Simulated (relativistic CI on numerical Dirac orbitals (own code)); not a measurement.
Calculated at this level of theory: Dirac-Coulomb-Breit CI, orbitals from a KLI potential per configuration, QED by a radiative potential, unscaled Slater integrals (own radial code, finite nucleus).

The strongest absorption lines from the ground level of an ion, among the configurations computed and to levels below about 35200 eV (vacuum wavelength in nm, gf): 0.03537 (0.028), 0.03578 (0.024), 0.03879 (0.064), 0.03978 (0.062), 0.04903 (0.19), 0.05301 (0.27), 0.18576 (0.47), 3.8422 (0.0084).

(1) Which ion is it?
A. Hs CVI
B. Lv CXIV
C. Fm XCVIII
D. Fm C

## Answers

(1) C. Fm XCVIII has 3 electrons and the ground level 2s ²S1/2; the strongest line goes to 2p ²P°3/2. The pattern of lines fixes the number of electrons, and along that sequence the line energies rise steadily with the charge (about as its square where n changes within one kind of shell, about linearly where n is kept but much faster in heavy ions where fine structure, which grows about as Z⁴, sets the gap, and irregularly where shells cross), which fixes Z. Configurations outside the model, such as inner-shell arrays, can give stronger lines. At this charge energies of transitions that change n are usually good to better than 1 %, and those within a shell (Δn = 0) to a few per cent.

The calculation behind this took 0.61 s of wall time on one thread (processor not recorded).
